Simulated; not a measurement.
Se+, configuration [Ar] 3d10 4s2 4p3.

Method: Dirac Kohn-Sham, B86b exchange with PBE correlation, spin-unpolarised, spherical densities, finite nucleus; open shells fill j = l - 1/2 first; Fermi nuclear charge, rms radius 4.14 fm; computed with a radial shooting solver on a logarithmic mesh with Libxc functionals.

Energy parts (eV):
| part | energy |
|---|---|
| total | -66127.391 |
| kinetic | 67713.489 |
| electron-nucleus | -159321.375 |
| Hartree | 27876.345 |
| exchange-correlation | -2395.849 |

Orbitals (lengths in bohr, moments of r in powers of bohr):
[
 {"orbital": "1s1/2", "occ.": "2", "eigenvalue (eV)": "-12513.47", "<r>": "0.04408", "<1/r>": "34.57"},
 {"orbital": "2s1/2", "occ.": "2", "eigenvalue (eV)": "-1617.134", "<r>": "0.1957", "<1/r>": "7.686"},
 {"orbital": "2p1/2", "occ.": "2", "eigenvalue (eV)": "-1451.778", "<r>": "0.1685", "<1/r>": "7.651"},
 {"orbital": "2p3/2", "occ.": "4", "eigenvalue (eV)": "-1410.002", "<r>": "0.1723", "<1/r>": "7.414"},
 {"orbital": "3s1/2", "occ.": "2", "eigenvalue (eV)": "-223.8514", "<r>": "0.5738", "<1/r>": "2.499"},
 {"orbital": "3p1/2", "occ.": "2", "eigenvalue (eV)": "-167.2990", "<r>": "0.5823", "<1/r>": "2.378"},
 {"orbital": "3p3/2", "occ.": "4", "eigenvalue (eV)": "-161.4240", "<r>": "0.5928", "<1/r>": "2.322"},
 {"orbital": "3d3/2", "occ.": "4", "eigenvalue (eV)": "-64.0038", "<r>": "0.6274", "<1/r>": "2.041"},
 {"orbital": "3d5/2", "occ.": "6", "eigenvalue (eV)": "-63.1083", "<r>": "0.6318", "<1/r>": "2.026"},
 {"orbital": "4s1/2", "occ.": "2", "eigenvalue (eV)": "-26.7959", "<r>": "1.746", "<1/r>": "0.7581"},
 {"orbital": "4p1/2", "occ.": "2", "eigenvalue (eV)": "-15.6553", "<r>": "2.097", "<1/r>": "0.6242"},
 {"orbital": "4p3/2", "occ.": "1", "eigenvalue (eV)": "-15.2136", "<r>": "2.134", "<1/r>": "0.6119"}
]

The highest occupied level is 4p3/2 at -15.214 eV. The density falls to 0.001 e/bohr^3 at r = 3.90 bohr. For comparison, the ionisation energy in NIST's Atomic Spectra Database is 21.20 eV (measured). In exact Kohn-Sham theory the highest level is minus the ionisation energy, but local and semilocal functionals leave it too shallow, through self-interaction and a potential that decays too fast; potentials with the right tail come closer.

Beside tabulated values, note that spin-unpolarised runs miss the spin-polarisation part of the exchange energy of open shells.

The run behind this needed 0.11 s (wall time) on one thread of Arm Neoverse V2. The host was shared with other jobs, which can slow a run.
